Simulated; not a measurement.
Reactions of `[CH3][Al]([CH3])[N]=C=O`.

Isolated molecules relaxed with PBE0-D4/def2-TZVP; ΔE leaves out vibrations. CCSD(T)/CBS adds triple-zeta CCSD(T) − MP2 to the extrapolated MP2 energy (def2 sets, frozen cores). This one scheme is used for every species. Elements past krypton have def2 core potentials. For Ga, In, Sn outer-core shells are correlated without core-valence functions, which leaves a few kJ/mol of doubt a bond. Scalar relativity is left out up to krypton. Each species was taken in one conformer, which may not be the lowest.

| reaction | MP2/CBS(def2) (kJ/mol) | CCSD(T)/CBS(def2) (kJ/mol) |
| --- | --- | --- |
| `[CH3][Al]([CH3])[N]=C=O` + silicon tetrachloride → `[CH3][Al]([CH3])[Cl]` + `O=C=N[Si](Cl)(Cl)Cl` | -22 | -22 |
| `[CH3][Al]([CH3])[N]=C=O` + `C[N](C)[InH2]` → `[CH3][AlH][N]=C=O` + `CC[N](C)[InH2]` | 41 | 40 |
| `[CH3][Al]([CH3])[N]=C=O` + `BCN=C=C` → `[CH3][AlH][N]=C=O` + `BC(C)N=C=C` | 45 | 45 |
| `[CH3][Al]([CH3])[N]=C=O` + `OB(O)O` → `[CH3][Al]([CH3])[O]B(O)O` + `N=C=O` | 9 | 6 |
| `[CH3][Al]([CH3])[N]=C=O` + `B[CH2][GaH][CH3]` → `B[CH2][Al]([CH3])[CH3]` + `[CH3][GaH][N]=C=O` | 47 | 46 |
| `[CH3][Al]([CH3])[N]=C=O` + `OC1N[SiH2]1` → `CN1[SiH2]C1O` + `[CH3][AlH][N]=C=O` | 68 | 66 |
| `[CH3][Al]([CH3])[N]=C=O` + `N#[C][SnH2][Cl]` → `[CH3][Al]([CH3])[C]#N` + `O=C=[N][SnH2][Cl]` | 43 | 43 |
| `[CH3][Al]([CH3])[N]=C=O` + `[Cl][Ga-]1([Cl])[O]C=CC=[O+]1` → `[CH3][Al-]1([CH3])[O]C=CC=[O+]1` + `O=C=[N][Ga]([Cl])[Cl]` | -11 | -10 |
| `[CH3][Al]([CH3])[N]=C=O` + `NB(O)O[SiH3]` → `COB(N)O[SiH3]` + `[CH3][AlH][N]=C=O` | 109 | 102 |
| `[CH3][Al]([CH3])[N]=C=O` + `CC(C)S[SiH3]` → `CC(C)[S][Al]([CH3])[CH3]` + `O=C=N[SiH3]` | 7 | 8 |

Largest T1 diagnostic: 0.018, for `N=C=O`.

Wall times of runs on species here (4 to 20 atoms): PBE0-D4/def2-TZVP relaxation (28 runs), 8.5 s to 1.9 min each on 2 to 8 threads, plus one NVIDIA H100 GPU for 6 of the runs; PBE0-D4/def2-TZVP vibrational analysis (18 runs), 16 s to 3.2 min each on 2 to 8 threads, plus one NVIDIA H100 GPU for one of the runs. They ran on various AMD EPYC, Arm Neoverse and Intel Xeon processors (where recorded). Some hosts and some GPUs were shared with other jobs. The program was a development build.
